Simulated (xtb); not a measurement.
C30H62, SMILES CCCCCCCCCCCCCCCCCCCCCCCCCCCCCC. All values are semi-empirical tight-binding results from xtb (GFN2-xTB unless named), good for trends rather than for accurate numbers. Geometry: GFN2-xTB. One conformer was computed; it need not be the lowest.

Optimised geometry:

```xyz
92

C      0.0734     2.0226     8.7269
C      0.8457     1.9109     7.4184
C     -0.0679     2.0515     6.2037
C      0.6973     1.9266     4.8891
C     -0.2148     2.0810     3.6750
C      0.5497     1.9469     2.3608
C     -0.3586     2.1214     1.1468
C      0.4066     1.9920    -0.1675
C     -0.4993     2.1886    -1.3802
C      0.2633     2.0575    -2.6958
C     -0.6435     2.2580    -3.9077
C      0.1075     2.0610    -5.2224
C     -0.8167     2.1929    -6.4311
C     -0.1186     1.9538    -7.7730
C      0.5114     0.5677    -7.9291
C     -0.5114    -0.5677    -7.9291
C      0.1186    -1.9538    -7.7730
C      0.8167    -2.1929    -6.4311
C     -0.1075    -2.0610    -5.2224
C      0.6435    -2.2580    -3.9077
C     -0.2633    -2.0575    -2.6958
C      0.4993    -2.1886    -1.3802
C     -0.4066    -1.9920    -0.1675
C      0.3586    -2.1214     1.1468
C     -0.5497    -1.9469     2.3608
C      0.2148    -2.0810     3.6750
C     -0.6973    -1.9266     4.8891
C      0.0679    -2.0515     6.2037
C     -0.8457    -1.9109     7.4184
C     -0.0734    -2.0226     8.7269
H      0.7429     1.9212     9.5782
H     -0.6830     1.2437     8.7914
H     -0.4236     2.9881     8.7948
H      1.3522     0.9438     7.3777
H      1.6147     2.6863     7.3828
H     -0.8412     1.2810     6.2447
H     -0.5681     3.0224     6.2400
H      1.1877     0.9513     4.8490
H      1.4790     2.6896     4.8521
H     -0.9999     1.3221     3.7143
H     -0.7016     3.0588     3.7115
H      1.3434     2.6974     2.3274
H      1.0236     0.9639     2.3181
H     -0.8354     3.1037     1.1913
H     -1.1523     1.3706     1.1778
H      1.2081     2.7343    -0.1926
H      0.8702     1.0044    -0.2196
H     -0.9632     3.1767    -1.3283
H     -1.3030     1.4481    -1.3542
H      1.0701     2.7940    -2.7217
H      0.7206     1.0666    -2.7479
H     -1.0753     3.2612    -3.8775
H     -1.4704     1.5443    -3.8577
H      0.9129     2.7954    -5.2979
H      0.5623     1.0699    -5.2106
H     -1.6511     1.4975    -6.3200
H     -1.2415     3.2001    -6.4414
H      0.6665     2.7044    -7.8952
H     -0.8468     2.1054    -8.5739
H      1.2323     0.4182    -7.1269
H      1.0683     0.5416    -8.8692
H     -1.0683    -0.5416    -8.8692
H     -1.2323    -0.4182    -7.1269
H     -0.6665    -2.7044    -7.8952
H      0.8468    -2.1054    -8.5739
H      1.2415    -3.2001    -6.4414
H      1.6511    -1.4975    -6.3200
H     -0.9129    -2.7954    -5.2979
H     -0.5623    -1.0699    -5.2106
H      1.4704    -1.5443    -3.8577
H      1.0753    -3.2612    -3.8775
H     -1.0701    -2.7940    -2.7217
H     -0.7206    -1.0666    -2.7479
H      0.9632    -3.1767    -1.3283
H      1.3030    -1.4481    -1.3542
H     -1.2081    -2.7343    -0.1926
H     -0.8702    -1.0044    -0.2196
H      1.1523    -1.3706     1.1778
H      0.8354    -3.1037     1.1913
H     -1.0236    -0.9639     2.3181
H     -1.3434    -2.6974     2.3274
H      0.9999    -1.3221     3.7143
H      0.7016    -3.0588     3.7115
H     -1.1877    -0.9513     4.8490
H     -1.4790    -2.6896     4.8521
H      0.8412    -1.2810     6.2447
H      0.5681    -3.0224     6.2400
H     -1.3522    -0.9438     7.3777
H     -1.6147    -2.6863     7.3828
H     -0.7429    -1.9212     9.5782
H      0.4236    -2.9881     8.7948
H      0.6830    -1.2437     8.7914
```

Computed properties:
The point group as xtb finds it comes out as C2, the orbital gap is 11.82 eV and the dipole moment is 0.05 D. The zero-point energy is 542.3 kcal/mol and the G − E(el) at 298.15 K (modified RRHO) comes out as 497.8 kcal/mol. The static polarisability (D4 model) comes out as 355.2 bohr³. The solvation energy, GFN2-xTB/ALPB(water) is -1.6 kcal/mol and the solvation energy, GFN2-xTB/ALPB(ether) comes out as -19.3 kcal/mol.

Computed IR lines (harmonic; lines under 4 % of the strongest left out, lines within 3 cm⁻¹ merged):
ν (cm⁻¹): 761 (w), 764 (w), 2958 (w), 2967 (w), 2970 (w), 2973 (w), 2976 (vs), 2979 (vs), 2985 (s), 2991 (vs), 3000 (m), 3016 (w), 3021 (m), 3030 (m), 3038 (w) (against the strongest line: vs over 80 %, s over 45 %, m over 15 %, w over 4 %, vw less)

Computed atomic charges and the Wiberg bond orders between heavy atoms:
charges (e) C1 -0.10, C2 -0.05, C3 -0.06, C4 -0.06, C5 -0.06, C6 -0.06, C7 -0.06, C8 -0.06, C9 -0.06, C10 -0.06, C11 -0.06, C12 -0.06, C13 -0.06, C14 -0.06, C15 -0.06, C16 -0.06, C17 -0.06, C18 -0.06, C19 -0.06, C20 -0.06, C21 -0.06, C22 -0.06, C23 -0.06, C24 -0.06, C25 -0.06, C26 -0.06, C27 -0.06, C28 -0.06, C29 -0.05, C30 -0.10, H31 0.03, H32 0.04, H33 0.03, H34 0.03, H35 0.03, H36 0.03, H37 0.03, H38 0.03, H39 0.03, H40 0.03, H41 0.03, H42 0.03, H43 0.03, H44 0.03, H45 0.03, H46 0.03, H47 0.03, H48 0.03, H49 0.03, H50 0.03, H51 0.03, H52 0.03, H53 0.03, H54 0.03, H55 0.04, H56 0.03, H57 0.03, H58 0.03, H59 0.03, H60 0.04, H61 0.02, H62 0.02, H63 0.04, H64 0.03, H65 0.03, H66 0.03, H67 0.03, H68 0.03, H69 0.04, H70 0.03, H71 0.03, H72 0.03, H73 0.03, H74 0.03, H75 0.03, H76 0.03, H77 0.03, H78 0.03, H79 0.03, H80 0.03, H81 0.03, H82 0.03, H83 0.03, H84 0.03, H85 0.03, H86 0.03, H87 0.03, H88 0.03, H89 0.03, H90 0.03, H91 0.03, H92 0.04. Bond orders C1–C2 1.02, C2–C3 1.01, C3–C4 1.01, C4–C5 1.01, C5–C6 1.01, C6–C7 1.01, C7–C8 1.01, C8–C9 1.01, C9–C10 1.01, C10–C11 1.01, C11–C12 1.01, C12–C13 1.01, C13–C14 1.01, C14–C15 1.01, C15–C16 1.01, C16–C17 1.01, C17–C18 1.01, C18–C19 1.01, C19–C20 1.01, C20–C21 1.01, C21–C22 1.01, C22–C23 1.01, C23–C24 1.01, C24–C25 1.01, C25–C26 1.01, C26–C27 1.01, C27–C28 1.01, C28–C29 1.01, C29–C30 1.02.
